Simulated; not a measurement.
Calculated with an electronic-structure code (gas phase, PBE0-D4/def2-TZVP geometries, no zero-point term in ΔE). CCSD(T)/CBS is the MP2 limit (def2-TZVPP, def2-QZVPP) plus CCSD(T) − MP2 in def2-TZVPP, frozen cores. This one scheme is used for every species. Elements past krypton have def2 core potentials. For Sn outer-core shells are correlated without core-valence functions, which leaves a few kJ/mol of doubt a bond. Each species was taken in one conformer, which may not be the lowest.

Consider the formal hydrolysis of the Sn–N bond: `[NH2][SnH2][CH2][SiH3]` + H₂O → `[OH][SnH2][CH2][SiH3]` + NH₃.

| species | CCSD/CBS(def2) energy (Eh) |
| --- | --- |
| `[NH2][SnH2][CH2][SiH3]` | -601.23902 |
| H₂O | -76.37179 |
| `[OH][SnH2][CH2][SiH3]` | -621.11980 |
| NH₃ | -56.50119 |

Work out ΔE.

ΔE = (-621.11980) + (-56.50119) − (-601.23902) − (-76.37179) = -0.01018 Eh = -26.7 kJ/mol. CCSD(T)/CBS gives -25.9 kJ/mol.

Largest T1 diagnostic among the species: 0.013.

In def2-TZVPP, CCSD(T) changes the Hartree–Fock value by +9.0 kJ/mol (the triples alone add +0.8 kJ/mol) and MP2 changes it by +9.9 kJ/mol. The D4 term adds +4.0 kJ/mol with B3LYP and +2.2 kJ/mol with PBE0; it sums over pairs of atoms, weighted by their polarisabilities, and B3LYP, whose exchange is more repulsive, gets the larger term.

B3LYP here is the variant with VWN-RPA as its local correlation; programs differ in this.

Wall times of runs on species here (3 to 13 atoms): PBE0-D4/def2-TZVPP single point (4 runs), 0.2 to 4.2 s each; CCSD(T)/def2-TZVPP single point (4 runs), 0.3 s to 6 min each. They ran on 2 to 4 threads of AMD EPYC 7R13 or Arm Neoverse V2 (where recorded). Some hosts were shared with other jobs. The program was a development build.
